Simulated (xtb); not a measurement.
Input for xtb:
```
$ xtb mol.xyz --gfn 2 --uhf 2 --etemp 3000 --json

# file mol.xyz
12

C     -1.15624507    -0.87916860    -0.04051442
C     -0.01256111     0.08350426     0.01189816
C      1.36521109    -0.48911726    -0.09391931
C     -0.22788925     1.49221281     0.14524560
H     -1.01654276    -1.68594538     0.68395579
H     -1.22938198    -1.34750214    -1.02810732
H     -2.09715668    -0.37703551     0.16949563
H      1.59582270    -1.11669389     0.77353669
H      2.11067560     0.29966423    -0.15358709
H      1.45354928    -1.12579148    -0.97865012
H     -0.35123030     2.13528041    -0.71439919
H     -0.27682982     1.97343663     1.11149528
```

Task: What does this run give for the dipole moment, total energy (a free energy at this electronic temperature), partial charges in atom order?

Result: 
| Quantity | Value |
|---|---|
| dipole moment | 0.48 D |
| total energy (a free energy at this electronic temperature) | -12.4792 Eh |
| partial charges in atom order | C1 -0.10, C2 -0.02, C3 -0.10, C4 -0.10, H5 0.04, H6 0.04, H7 0.04, H8 0.04, H9 0.04, H10 0.04, H11 0.04, H12 0.04 |
